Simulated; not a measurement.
## Ligand exchange: C2H2BrF + HF → C2H2F2 + HBr

Species: C2H2BrF `C=C(F)Br`, singlet; HF, singlet; C2H2F2 (vinylidene fluoride) `C=C(F)F`, singlet; HBr (hydrogen bromide), singlet. The partners trade Br for F: C–Br and H–F bonds give way to C–F and H–Br.

Shapes, held fixed at every level: PBE0-D4/def2-TZVP. Programs: an electronic-structure code. Electronic energies: no zero-point or thermal term.

```
               level                    kind  ΔE (kJ/mol)  less CCSD(T)/def2-TZVPP core time (sum over the molecules)
         HF/def2-SVP            Hartree–Fock        -50.7                    -48.5                                  –
    SPW92/def2-TZVPP                     LDA        -14.5                    -12.3                              7.1 s
r2SCAN-D4/def2-TZVPP                meta-GGA        -11.8                     -9.6                               25 s
 BHLYP-D4/def2-TZVPP           global hybrid        -13.5                    -11.3                               17 s
  PBE0-D4/def2-TZVPP           global hybrid         -7.6                     -5.4                               16 s
  wB97M-V/def2-TZVPP  range-separated hybrid        -11.2                     -9.0                               54 s
    CCSD(T)/def2-SVP   coupled cluster or CI        -34.0                    -31.8                               23 s
  CCSD(T)/def2-TZVPP   coupled cluster or CI         -2.2                      0.0                               75 s
```

The highest level, CCSD(T)/def2-TZVPP, gives ΔE = -2.2 kJ/mol; the levels span -50.7 to -2.2. That is about zero within the method's error. The column of differences is taken from that level and isn't an error. No measured value is set beside it here. Relativity is left out for Br unless named. Correlated rows may include outer-core shells of Br, which these sets cover unevenly. Core time is wall time times threads, on shared x86 and Arm servers, and rough.

Cost: 31 timed runs behind this (inputs of 2 to 6 atoms) took 0.15 to 80 s of wall time each (median 1.5 s), on 2 threads of AMD EPYC 7R13 (where recorded), plus one NVIDIA H100 GPU for one of the runs. For example: CCSD(T)/def2-SVP single point (4 runs), 0.15 to 8.5 s each on 2 threads; wB97M-V/def2-TZVPP single point (4 runs), 0.55 to 17 s each on 2 threads. Each time covers all that its run computed. Some hosts and some GPUs were shared with other jobs. The program was a development build.
